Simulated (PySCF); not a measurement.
C₂H₆F₂Si₂ (SMILES F[SiH](F)/C=C/[SiH3]), singlet, geometry from GFN2-xTB. Base run: HF/6-31G in PySCF.

Input for PySCF:
```python
from pyscf import gto, scf, solvent

mol = gto.M(
    atom='''
Si    3.02505317   -0.14798291    0.26557912
C     1.18375790    0.23698483    0.37947474
C     0.19938734   -0.57854320   -0.00220884
Si   -1.62433977   -0.17581776    0.09629424
F    -2.32641639   -0.46582442   -1.31431610
F    -1.81951558    1.40542671    0.25268874
H     3.58682956   -0.09897882    1.61840525
H     3.66719681    0.86279478   -0.57706714
H     3.20281458   -1.48274188   -0.30818371
H     0.91093709    1.20671982    0.78109432
H     0.46774506   -1.55032992   -0.40149691
H    -2.43099455   -0.81132525    1.11207219
''',
    basis='6-31g',
    verbose=3,
)

mf = scf.RHF(mol)
mf.kernel()
```

The base run was repeated with changes; each row names its change, and settings that it needs were set with it.

```json
[
 {"change": "base", "ΔE vs base (kJ/mol)": "0.00", "dipole (D)": "3.83", "HOMO-LUMO gap (eV)": "13.61"},
 {"change": "model = IEF-PCM; solvent = water", "ΔE vs base (kJ/mol)": "-30.1", "dipole (D)": "4.27", "HOMO-LUMO gap (eV)": "13.57"},
 {"change": "model = IEF-PCM; solvent = 2-propanol", "ΔE vs base (kJ/mol)": "-28.3", "dipole (D)": "4.24", "HOMO-LUMO gap (eV)": "13.57"},
 {"change": "model = IEF-PCM; solvent = chloroform", "ΔE vs base (kJ/mol)": "-21.72", "dipole (D)": "4.15", "HOMO-LUMO gap (eV)": "13.58"},
 {"change": "model = SS(V)PE; solvent = dichloromethane", "ΔE vs base (kJ/mol)": "-25.45", "dipole (D)": "4.20", "HOMO-LUMO gap (eV)": "13.58"},
 {"change": "model = IEF-PCM; solvent = methanol", "ΔE vs base (kJ/mol)": "-29.3", "dipole (D)": "4.26", "HOMO-LUMO gap (eV)": "13.57"},
 {"change": "model = C-PCM; solvent = dichloromethane", "ΔE vs base (kJ/mol)": "-27.0", "dipole (D)": "4.22", "HOMO-LUMO gap (eV)": "13.58"},
 {"change": "model = IEF-PCM; solvent = dichloromethane; lebedev_order = 11", "ΔE vs base (kJ/mol)": "-25.40", "dipole (D)": "4.21", "HOMO-LUMO gap (eV)": "13.58"},
 {"change": "model = IEF-PCM; solvent = dichloromethane; lebedev_order = 41", "ΔE vs base (kJ/mol)": "-25.75", "dipole (D)": "4.21", "HOMO-LUMO gap (eV)": "13.58"},
 {"change": "model = COSMO; solvent = dichloromethane", "ΔE vs base (kJ/mol)": "-25.49", "dipole (D)": "4.20", "HOMO-LUMO gap (eV)": "13.58"},
 {"change": "model = ddCOSMO; solvent = dichloromethane", "ΔE vs base (kJ/mol)": "-26.6", "dipole (D)": "4.19", "HOMO-LUMO gap (eV)": "13.59"},
 {"change": "model = IEF-PCM; solvent = dichloromethane; r_probe = 0.5", "ΔE vs base (kJ/mol)": "-11.83", "dipole (D)": "4.10", "HOMO-LUMO gap (eV)": "13.59"}
]
```

The base is the gas phase, so ΔE is the electrostatic part of solvation at a fixed geometry, without cavity and dispersion terms.
